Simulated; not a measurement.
Cost and result up the ladder for GeHMe2(NHMe) (C₃H₁₁GeN) (16 atoms). The state is a singlet with charge 0. Geometry: PBE0-D4/def2-SVP.

```
atom    x (Å)    y (Å)    z (Å)
  C1   0.5837  -1.4310   1.6922
  C2  -1.9167  -0.0106   0.2657
  C3   0.9382   1.4131  -1.6651
 Ge4  -0.0796  -0.6536   0.0338
  N5   1.1056   0.6718  -0.4397
  H6  -0.0495  -1.6728  -1.1291
  H7  -0.0289  -2.2958   1.9869
  H8   0.5446  -0.6922   2.5072
  H9   1.6246  -1.7631   1.5699
 H10  -2.5957  -0.8497   0.4820
 H11  -2.2724   0.4918  -0.6463
 H12  -1.9738   0.7054   1.0997
 H13   1.4088   1.2566   0.3326
 H14   1.8651   1.9490  -1.9337
 H15   0.7278   0.7189  -2.4958
 H16   0.1182   2.1624  -1.6602
```

The program on 4 threads of Arm Neoverse V1 on a shared host. Times are rough, and most runs start from the orbitals of an earlier one. r2SCAN0-D4/def2-TZVP serves as the yardstick here, not as an exact answer. Differences are given only for rows in sets of like size (and for xTB, whose basis is part of the method), since another set adds its own error. Binding counts from free atoms at the same level (C triplet, Ge triplet, N quartet, H doublet; other spins of the atoms weren't run), without zero-point energy or a counterpoise term.

HSE06 is defined as in plane-wave codes, on full-range PBE exchange. Correlated methods freeze 13 core orbitals; core or outer-core shells of Ge are correlated, in sets that lack core-valence functions. The rows differ in basis, and correlated rows in double-zeta sets carry the largest basis error.

Correlated methods converge slowly with the basis, most of all in double-zeta sets.

| level | functions | wall time |
| --- | --- | --- |
| HF/STO-3G | 49 | 0.2 s |
| PBE-D4/def2-SVP | 143 | 1.6 s |
| PBE0-D4/def2-SVP | 143 | 2 s |
| HF/def2-TZVP | 238 | 2.4 s |
| PBE-D4/def2-TZVP (with forces) | 238 | 3.1 s |
| MP2/def2-TZVP | 238 | 3.8 s |
| PBE0-D4/def2-TZVP | 238 | 4 s |
| HSE06-D4/def2-TZVP | 238 | 4.2 s |
| r2SCAN-D4/def2-TZVP | 238 | 5.5 s |
| r2SCAN0-D4/def2-TZVP | 238 | 6 s |
| CCSD(T)/def2-SVP | 143 | 31 s |

(1) Estimate what each level gives for the binding energy per atom (eV).

## Answers

(1) 
| level | binding energy per atom (eV) | difference from r2SCAN0-D4/def2-TZVP (eV) |
| --- | --- | --- |
| HF/STO-3G | 3.55 | – |
| PBE-D4/def2-SVP | 3.76 | – |
| PBE0-D4/def2-SVP | 3.73 | – |
| HF/def2-TZVP | 2.73 | -0.94 |
| PBE-D4/def2-TZVP (with forces) | 3.75 | 0.08 |
| MP2/def2-TZVP | 3.59 | -0.07 |
| PBE0-D4/def2-TZVP | 3.71 | 0.04 |
| HSE06-D4/def2-TZVP | 3.71 | 0.04 |
| r2SCAN-D4/def2-TZVP | 3.70 | 0.03 |
| r2SCAN0-D4/def2-TZVP | 3.67 | 0.00 |
| CCSD(T)/def2-SVP | 3.53 | – |
